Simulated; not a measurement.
Molecule: CH₇OSi₂ (charge 0, doublet). It need not be the lowest isomer of its formula. 
Structure (B3LYP-D3(BJ)/def2-TZVP minimum search):
```xyz
11

C      2.4777     0.0285     0.4953
Si     1.0102    -0.2969    -0.6240
O     -0.3673     0.0048     0.2281
Si    -1.9980     0.1694     0.2105
H      2.4434     1.0577     0.8647
H      2.4773    -0.6442     1.3539
H      3.4119    -0.1116    -0.0520
H      1.0417     0.6111    -1.8125
H     -2.6387    -1.1210    -0.1340
H     -2.3997     1.1902    -0.7859
H     -2.4346     0.5940     1.5579
```
Charge 0, spin multiplicity 2.

Total electronic energies in hartree. Valence correlation only, unless marked. Open shells are spin-unrestricted. Spin-orbit coupling is left out. Non-relativistic. Basis-set limits of correlation are two-point, X^-3; Hartree-Fock from the larger set. [CCSD(T)-MP2]/basis is that difference in the basis named.

```json
[
 {"level": "HF/aug-cc-pV(D+d)Z", "program": "unnamed code", "energy (Eh)": "-694.74757"},
 {"level": "HF/cc-pV(D+d)Z", "program": "unnamed code", "energy (Eh)": "-694.73642"},
 {"level": "B3LYP/def2-TZVPD", "program": "unnamed code", "energy (Eh)": "-696.68390"},
 {"level": "RI-MP2/CBS(cc-pV(T+d)Z,cc-pV(Q+d)Z)", "program": "unnamed code", "energy (Eh)": "-695.5519"},
 {"level": "SCS-MP2/aug-cc-pV(D+d)Z", "program": "unnamed code", "energy (Eh)": "-695.29371"},
 {"level": "SCS-MP2/cc-pV(D+d)Z", "program": "unnamed code", "energy (Eh)": "-695.25229"},
 {"level": "CCSD(T)/cc-pVTZ", "program": "unnamed code", "energy (Eh)": "-695.51743"},
 {"level": "RI-MP2/CBS(cc-pV(T+d)Z,cc-pV(Q+d)Z)+[CCSD(T)-MP2]/cc-pV(Q+d)Z", "program": "unnamed code", "energy (Eh)": "-695.6206"},
 {"level": "CCSD(T)/CBS(cc-pV(T+d)Z,cc-pV(Q+d)Z)", "program": "unnamed code", "energy (Eh)": "-695.6181"}
]
```

Totals of different functionals don't rank their quality; only differences between species are comparable.
